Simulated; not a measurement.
A set of 12 reactions (atomization), with CCSD(T)/CBS values in kJ/mol:

```tsv
reaction	ΔE
`OC/C(O)=N\[SiH3]` → 2 C• + 7 H• + N• + 2 O• + Si•	4914.2
`C#[C][GeH]([CH3])[CH3]` → 4 C• + Ge• + 8 H•	5011.2
`COB(OC)OC` → B• + 3 C• + 9 H• + 3 O•	6601.3
`ClC1(Br)O[SiH2]1` → Br• + C• + Cl• + 2 H• + O• + Si•	2234.6
`B/C(Br)=C/O` → B• + Br• + 2 C• + 4 H• + O•	3433.1
`B[SiH](O)OC` → B• + C• + 7 H• + 2 O• + Si•	4400.0
`C=Cc1ccco1` → 6 C• + 6 H• + O•	6024.7
`[CH2]1[O][SnH2]1` → C• + 4 H• + O• + Sn•	2142.5
`BB[O][AlH2]` → Al• + 2 B• + 5 H• + O•	3058.6
`CB(N)B(O)Cl` → 2 B• + C• + Cl• + 6 H• + N• + O•	4762.4
`BCC=C=NC` → B• + 4 C• + 8 H• + N•	5594.2
`[OH][In]([Cl])[Cl]` → 2 Cl• + H• + In• + O•	1450.6
```

Program: an electronic-structure code. Geometries: PBE0-D4/def2-TZVP. ΔE: electronic, gas phase. CCSD(T)/CBS is the MP2 limit (def2-TZVPP, def2-QZVPP) plus CCSD(T) − MP2 in def2-TZVPP, frozen cores. This one scheme is used for every species, atoms too. Double bonds are as drawn, so ΔE can hold a change between cis and trans. Functionals use def2-TZVPP. B3LYP here is the variant with VWN-RPA as its local correlation; programs differ in this. Open shells (•) are unrestricted, without spin–orbit coupling. Spin–orbit coupling would lower the free atoms: a little for Al, B, C, Cl, O, Si; clearly for Br, Ge; strongly for In, Sn. def2 core potentials past Kr. For Br, Ge, In, Sn outer-core shells are correlated without core-valence functions, so the limit isn't a true one: a few kJ/mol of doubt a bond, and 10 to 20 or more in all where bonds break to atoms. Scalar relativity is left out up to krypton. Each species was taken in one conformer, which may not be the lowest.

Q: Give the mean, mean absolute and largest difference (level minus CCSD(T)/CBS, kJ/mol) for: PBE-D4, PBE0-D4, B3LYP-D4, ωB97X-V, B2PLYP, r2SCAN, SCS-MP2/def2-TZVPP, CCSD/def2-TZVPP, CCSD(T)/def2-TZVPP, HF/def2-QZVPP, MP2/def2-QZVPP, SCS-MP2/def2-QZVPP, HF/CBS(def2), MP2/CBS(def2). (Estimate.)

A: the program gave:
| level | mean | mean absolute | largest |
| --- | --- | --- | --- |
| PBE-D4 | 107.2 | 107.2 | 263.0 |
| PBE0-D4 | 18.3 | 35.8 | 113.8 |
| B3LYP-D4 | 2.6 | 25.5 | -65.6 |
| ωB97X-V | 10.0 | 15.8 | 37.6 |
| B2PLYP | -36.3 | 36.3 | -60.2 |
| r2SCAN | 19.8 | 23.6 | 60.4 |
| SCS-MP2/def2-TZVPP | -52.1 | 52.1 | -70.6 |
| CCSD/def2-TZVPP | -178.0 | 178.0 | -267.5 |
| CCSD(T)/def2-TZVPP | -107.9 | 107.9 | -156.1 |
| HF/def2-QZVPP | -1139.0 | 1139.0 | -1728.3 |
| MP2/def2-QZVPP | 45.7 | 47.4 | 116.3 |
| SCS-MP2/def2-QZVPP | 19.3 | 22.1 | 36.7 |
| HF/CBS(def2) | -1138.2 | 1138.2 | -1727.0 |
| MP2/CBS(def2) | 89.8 | 89.8 | 176.8 |

The largest T1 diagnostic in the set is 0.019, for `[CH2]1[O][SnH2]1` (customary mark 0.02).

CCSD(T)/CBS is a level of theory with its own doubt, and the functionals carry their triple-zeta basis error, so these figures describe this set and don't rank the functionals.

Wall times of runs on species here (5 to 16 atoms): PBE-D4/def2-TZVPP single point (12 runs), 2 to 17 s each on 2 to 4 threads, plus one NVIDIA H100 GPU for 4 of the runs; PBE0-D4/def2-TZVPP single point (12 runs), 1.6 to 32 s each on 2 to 4 threads, plus one NVIDIA H100 GPU for 4 of the runs; wB97X-V/def2-TZVPP single point (12 runs), 4.2 to 14 s each on 2 to 4 threads, plus one NVIDIA H100 GPU for 4 of the runs; MP2/def2-QZVPP single point (12 runs), 8 to 32 s each on 2 to 4 threads, plus one NVIDIA H100 GPU for 4 of the runs; CCSD(T)/def2-TZVPP single point (12 runs), 10 s to 15 min each on 2 to 4 threads, plus one NVIDIA H100 GPU for 4 of the runs; PBE0-D4/def2-TZVP vibrational analysis (7 runs), 76 s to 3.6 min each on 2 to 4 threads, plus one NVIDIA H100 GPU for 2 of the runs. They ran on various AMD EPYC, Arm Neoverse and Intel Xeon processors (where recorded). Some hosts and some GPUs were shared, and the program was a development build.
